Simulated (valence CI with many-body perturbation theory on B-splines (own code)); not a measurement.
**Ts34+: electric-dipole lines**

Level of theory: configuration interaction combined with many-body perturbation theory (CI+MBPT): five valence electrons over a frozen Dirac-Fock core [Xe] 4f14 5d10, a basis of 7 s, 7 p, 7 d, 7 f, 4 g, 2 h functions for each j, with the one-electron correlation potential Σ1 (screened to all orders), the two-electron term Σ2, the three-electron term Σ3, Breit, model QED; selected single and double excitations, second order for the rest, scaled by the run's own slope (own B-spline code, finite nucleus).

No measured spectrum was set against this ion. As an estimate, large intervals hold to a few tenths of a per cent, small ones and those within an open d or f shell to about a per cent. Core correlation moves these levels by up to 20000 cm⁻¹, and in measured spectra 5 to 20 % of such shifts remained as error; rates that hang on mixing are uncertain with them. Among the levels kept, up to 340 cm⁻¹ of a level comes from second order outside the variational space, and about a tenth of that is noise between levels of different J, which matters for small intervals. The start configuration was taken from a lighter ion of the sequence.

Lines 51 to 100 of 111 in falling wavelength, among levels below 26.454 eV, chosen from the strongest by gf and those to the six lowest levels. Wavelengths and rates use the calculated energies. Electric multipoles are in the length gauge, E1 and E2 with the static RPA response of the core. Weak lines are less certain than strong ones. Lines between different terms over intervals too small for the method are left out, as are lines whose strength nearly cancels. The highest levels of a list are the least certain.

Levels are named by their leading jj configuration (3d3/2^4 stands for four electrons in 3d with j = 3/2), which in mixed levels can hold well under half, so a name can repeat and another be missing. Letters in brackets count levels of one name in rising energy.

```
λ vac (Å)                         Upper                       Lower   A (s⁻¹)  log gf  Branch %
     1854            (5f5/2^4 6s) J=3/2   (5f5/2^4 5f7/2) J=5/2 [a]  3.59e+02   -6.13       0.2
     1810     (5f5/2^3 5f7/2 6s) J=11/2  (5f5/2^4 5f7/2) J=11/2 [b]  9.42e+02   -5.26       4.1
     1807      (5f5/2^3 5f7/2 6s) J=9/2  (5f5/2^4 5f7/2) J=11/2 [b]  7.60e+02   -5.43       1.6
     1787            (5f5/2^4 6s) J=5/2   (5f5/2^4 5f7/2) J=3/2 [a]  3.22e+02   -6.03       0.2
     1739     (5f5/2^4 5f7/2) J=7/2 [c]          (5f5/2^4 6s) J=9/2  1.34e+02   -6.31       5.7
     1710   (5f5/2^3 5f7/2^2) J=9/2 [a]          (5f5/2^4 6s) J=7/2  2.65e+02   -5.94       0.8
     1678            (5f5/2^4 6s) J=5/2   (5f5/2^4 5f7/2) J=5/2 [a]  5.73e+01   -6.84       0.0
     1617   (5f5/2^3 5f7/2^2) J=5/2 [a]          (5f5/2^4 6s) J=7/2  6.59e+01   -6.81       0.2
     1537            (5f5/2^4 6s) J=5/2   (5f5/2^4 5f7/2) J=7/2 [a]  7.50e+02   -5.80       0.6
     1493   (5f5/2^3 5f7/2^2) J=7/2 [b]          (5f5/2^4 6s) J=9/2  8.14e+02   -5.66       5.8
     1490   (5f5/2^3 5f7/2^2) J=5/2 [c]          (5f5/2^4 6s) J=5/2  3.23e+02   -6.19       1.7
     1481      (5f5/2^3 5f7/2 6s) J=3/2   (5f5/2^4 5f7/2) J=3/2 [b]  9.43e+01   -6.91       0.0
     1476     (5f5/2^3 5f7/2 6s) J=11/2   (5f5/2^4 5f7/2) J=9/2 [b]  2.26e+03   -5.05       9.8
     1474      (5f5/2^3 5f7/2 6s) J=9/2   (5f5/2^4 5f7/2) J=9/2 [b]  6.21e+02   -5.69       1.3
     1465   (5f5/2^3 5f7/2^2) J=7/2 [a]          (5f5/2^4 6s) J=7/2  4.45e+01   -6.94       0.2
     1459   (5f5/2^3 5f7/2^2) J=9/2 [b]          (5f5/2^4 6s) J=9/2  4.94e+02   -5.80       2.9
     1416      (5f5/2^3 5f7/2 6s) J=5/2   (5f5/2^4 5f7/2) J=3/2 [b]  2.13e+02   -6.41       0.2
     1390      (5f5/2^3 5f7/2 6s) J=7/2   (5f5/2^4 5f7/2) J=5/2 [b]  4.47e+02   -5.98       0.6
     1375   (5f5/2^3 5f7/2^2) J=5/2 [c]          (5f5/2^4 6s) J=3/2  9.70e+03   -4.78      50.1
     1354   (5f5/2^3 5f7/2^2) J=9/2 [c]          (5f5/2^4 6s) J=9/2  2.66e+03   -5.14      23.4
     1343     (5f5/2^3 5f7/2 6s) J=13/2  (5f5/2^4 5f7/2) J=11/2 [b]  1.08e+03   -5.39       3.2
     1306      (5f5/2^3 5f7/2 6s) J=3/2   (5f5/2^4 5f7/2) J=5/2 [b]  1.10e+03   -5.95       0.4
     1292  (5f5/2^3 5f7/2^2) J=11/2 [b]          (5f5/2^4 6s) J=9/2  6.62e+02   -5.70      10.1
     1255      (5f5/2^3 5f7/2 6s) J=5/2   (5f5/2^4 5f7/2) J=5/2 [b]  6.23e+02   -6.05       0.7
     1221   (5f5/2^3 5f7/2^2) J=7/2 [b]          (5f5/2^4 6s) J=7/2  8.17e+02   -5.84       5.8
     1214  (5f5/2^3 5f7/2^2) J=11/2 [c]          (5f5/2^4 6s) J=9/2  1.03e+02   -6.56       0.8
     1208     (5f5/2^3 5f7/2 6s) J=11/2      (5f5/2^4 5f7/2) J=13/2  1.13e+03   -5.53       4.9
     1199   (5f5/2^3 5f7/2^2) J=9/2 [d]          (5f5/2^4 6s) J=9/2  3.04e+03   -5.18      11.9
     1198   (5f5/2^3 5f7/2^2) J=9/2 [b]          (5f5/2^4 6s) J=7/2  3.06e+03   -5.18      18.3
     1159     (5f5/2^3 5f7/2 6s) J=11/2  (5f5/2^4 5f7/2) J=11/2 [a]  8.90e+02   -5.67       3.8
     1158      (5f5/2^3 5f7/2 6s) J=9/2  (5f5/2^4 5f7/2) J=11/2 [a]  2.02e+04   -4.39      42.8
     1127   (5f5/2^3 5f7/2^2) J=9/2 [c]          (5f5/2^4 6s) J=7/2  1.12e+02   -6.67       1.0
     1124      (5f5/2^3 5f7/2 6s) J=7/2   (5f5/2^4 5f7/2) J=7/2 [b]  1.04e+03   -5.80       1.4
     1083     (5f5/2^3 5f7/2 6s) J=11/2   (5f5/2^4 5f7/2) J=9/2 [a]  4.25e+03   -5.05      18.4
     1082      (5f5/2^3 5f7/2 6s) J=9/2   (5f5/2^4 5f7/2) J=9/2 [a]  2.15e+03   -5.42       4.6
     1057            (5f5/2^4 6s) J=1/2       (5f5/2^4 5f7/2) J=1/2  5.85e+02   -6.71      25.8
     1034      (5f5/2^3 5f7/2 6s) J=5/2   (5f5/2^4 5f7/2) J=7/2 [b]  3.24e+02   -6.51       0.3
     1017   (5f5/2^3 5f7/2^2) J=9/2 [d]          (5f5/2^4 6s) J=7/2  8.18e+03   -4.90      32.0
     1004   (5f5/2^3 5f7/2^2) J=5/2 [c]          (5f5/2^4 6s) J=7/2  2.09e+03   -5.72      10.8
    980.4     (5f5/2^3 5f7/2 6s) J=13/2      (5f5/2^4 5f7/2) J=13/2  6.33e+03   -4.89      18.7
    974.2            (5f5/2^4 6s) J=1/2   (5f5/2^4 5f7/2) J=3/2 [a]  7.35e+01   -7.68       3.2
    972.4      (5f5/2^3 5f7/2 6s) J=7/2   (5f5/2^4 5f7/2) J=9/2 [a]  3.25e+04   -4.43      44.6
    948.1     (5f5/2^3 5f7/2 6s) J=13/2  (5f5/2^4 5f7/2) J=11/2 [a]  1.93e+04   -4.44      57.0
    926.4            (5f5/2^4 6s) J=7/2             (5f5/2^5) J=5/2  4.36e+03   -5.35      99.0
    926.0      (5f5/2^3 5f7/2 6s) J=1/2       (5f5/2^4 5f7/2) J=1/2  1.10e+04   -5.55      57.0
    889.8     (5f5/2^3 5f7/2 6s) J=13/2      (5f5/2^4 5f7/2) J=15/2  6.49e+03   -4.97      19.2
    872.9      (5f5/2^3 5f7/2 6s) J=3/2       (5f5/2^4 5f7/2) J=1/2  2.59e+04   -4.93      10.3
    861.6      (5f5/2^3 5f7/2 6s) J=1/2   (5f5/2^4 5f7/2) J=3/2 [a]  1.38e+03   -6.51       7.1
    857.1      (5f5/2^3 5f7/2 6s) J=9/2   (5f5/2^4 5f7/2) J=7/2 [a]  7.69e+03   -5.07      16.3
    822.2      (5f5/2^3 5f7/2 6s) J=7/2   (5f5/2^4 5f7/2) J=5/2 [a]  9.76e+02   -6.10       1.3
```

Problem. How does gf follow from A for the line at 1617 Å?

Solution. gf = 1.4992 × (2J+1)_upper × A / σ², with σ = 61848 cm⁻¹ and 2J+1 = 6: gf = 1.55e-07.

Time and hardware: the calculation behind this took 25 min of wall time on one thread of Intel Xeon at 2.3 GHz. The host was shared with other jobs.
